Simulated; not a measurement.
C2H3ClSi, SMILES `C=C[Si]Cl` (lower singlet; C–C–Si–Cl torsion 179°) (charge 0, multiplicity 1). This singlet lies 1.59 eV below the relaxed triplet at the level B3LYP/cc-pVTZ // PBE0-D3(BJ)/def2-TZVP.

Cartesian coordinates (Å):
SMILES: [Si](Cl)C=C
```xyz
7

C     -1.1533     0.1873     0.2406
C     -0.0187    -0.1593    -0.3775
Si     1.5491     0.3694     0.4892
Cl     2.9600    -0.3767    -0.8634
H     -2.1409    -0.0472    -0.1488
H     -1.1340     0.7328     1.1836
H     -0.0622    -0.7063    -1.3169
```
Charge 0, spin multiplicity 1.

The restricted HF start is unstable towards unrestricted orbitals.

Problem. Give the natural occupations of the active orbitals, the CASSCF energy and the corrected energy for frozen-core fic-MRCISD+Q@CASSCF(2e,2o)/cc-pVTZ // PBE0-D3(BJ)/def2-TZVP.

Solution. 
```yaml
natural_occupations: 1.92, 0.08
CASSCF energy: -825.9907 Ha
corrected_energy: -826.6141 Ha
weight_of_the_reference: 0.852
```
